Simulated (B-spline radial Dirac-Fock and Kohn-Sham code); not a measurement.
**Two-hole binding energies of Cf⁴⁺**

System: the Cf⁴⁺ ion in the configuration [Rn] 5f8, inside a Watson sphere of charge -4 and radius 2.7 Å (a model of the Madelung potential; inside it an electron's potential energy is raised by 21.3 eV).

Input of the calculation (task.json; shells as n, l, electrons):

```json
{"items": [{
  "Z": 98,
  "q": 4,
  "cfg": [[1, 0, 2], [2, 0, 2], [2, 1, 6], [3, 0, 2], [3, 1, 6], [3, 2, 10], [4, 0, 2], [4, 1, 6], [4, 2, 10], [4, 3, 14], [5, 0, 2], [5, 1, 6], [5, 2, 10], [5, 3, 8], [6, 0, 2], [6, 1, 6]],
  "A": 251,
  "rrms": 5.8435,
  "watson": [-4, 2.7],
  "do": ["binding", "quiet", "double"]
}]}
```

Run with: `python xray_run.py task.json out`

Model: multi-electron Dirac-Fock with separately optimised hole states, Breit and Lamb-shift corrections added in first order. Program: a radial atomic solver. U is the two-hole binding energy less the two single-hole energies, the effective repulsion of the holes after relaxation. Each two-hole energy is an average over J within one jj subconfiguration.

```tsv
holes	E(a) (eV)	E(b) (eV)	E(ab) (eV)	U (eV)
1s⁻¹ 2p3/2⁻¹	134969.0	19940.0	155397.1	488.1
1s⁻¹ 3p1/2⁻¹	134969.0	6389.3	141577.3	219.0
1s⁻¹ 3p3/2⁻¹	134969.0	5161.1	?	?
1s⁻¹ 3d3/2⁻¹	134969.0	4521.0	139648.2	158.2
1s⁻¹ 3d5/2⁻¹	134969.0	4284.2	139399.6	146.4
2s⁻²	26053.9	26053.9	52469.8	361.9
2s⁻¹ 2p1/2⁻¹	26053.9	25142.0	51548.7	352.7
2p1/2⁻¹ 3s⁻¹	25142.0	6803.5	32096.2	150.7
2p1/2⁻¹ 3d3/2⁻¹	25142.0	4521.0	29815.9	152.8
3d3/2⁻¹ 3d5/2⁻¹	4521.0	4284.2	8918.0	112.8
4d3/2⁻¹ 4d5/2⁻¹	1030.8	971.0	2044.1	42.4
4f5/2⁻¹ 4f7/2⁻¹	572.9	557.1	1174.8	44.8
5p1/2⁻²	376.5	376.5	779.4	26.5
5p3/2⁻²	293.0	293.0	609.1	23.1
```

Question: Give the missing two-hole energy and U.

Answer: E(ab) = 140293.0 eV and U = 162.9 eV.
